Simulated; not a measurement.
`BC(F)OC#C` + `CB[SiH2]S` → `BS[SiH2]BC` + `C#COCF`  (ligand exchange at a B–C bond)

Isolated molecules relaxed with PBE0-D4/def2-TZVP; ΔE leaves out vibrations. CBS: MP2 limit from def2 TZ/QZ plus the TZ coupled-cluster correction, frozen cores. Functionals use def2-TZVPP. One conformer a species, not always the lowest.

```tsv
level	ΔE (kcal/mol)
r2SCAN-D4	-26.7
ωB97X-V	-24.2
PBE	-26.5
r2SCAN	-26.6
CCSD/def2-TZVPP	-24.9
CCSD(T)/def2-TZVPP	-25.9
SCS-MP2/def2-QZVPP	-25.7
MP2/CBS(def2)	-27.0
```

Q: What does CCSD(T)/CBS give? (Best estimate.)

A: the program gave: -25.6 kcal/mol. The listed levels differ from it by -1.1, 1.4, -0.9, -1.0, 0.7, -0.3, -0.1, -1.4 kcal/mol.

Largest T1 diagnostic among the species: 0.014.

In def2-TZVPP, CCSD(T) changes the Hartree–Fock value by −3.2 kcal/mol (the triples alone add −1.0 kcal/mol) and MP2 changes it by −4.6 kcal/mol. The D4 term adds −0.7 kcal/mol with B3LYP and −0.4 kcal/mol with PBE0; it sums over pairs of atoms, weighted by their polarisabilities, and B3LYP, whose exchange is more repulsive, gets the larger term.

B3LYP here is the variant with VWN-RPA as its local correlation; programs differ in this.

CCSD(T)/CBS has its own doubt, a few kJ/mol and more with outer-core shells, so smaller differences from it don't rank the levels.

Wall-clock times of runs on species here (8 to 13 atoms): PBE0-D4/def2-TZVPP single point (4 runs), 2.5 to 6.5 s each; wB97X-V/def2-TZVPP single point (4 runs), 6.5 to 17 s each; PBE0-D4/def2-TZVP relaxation (4 runs), 28 s to 2 min each; CCSD(T)/def2-TZVPP single point (4 runs), 1.7 to 6 min each. They ran on 2 to 4 threads of various Arm Neoverse processors. The hosts were shared, and the program was a development build.
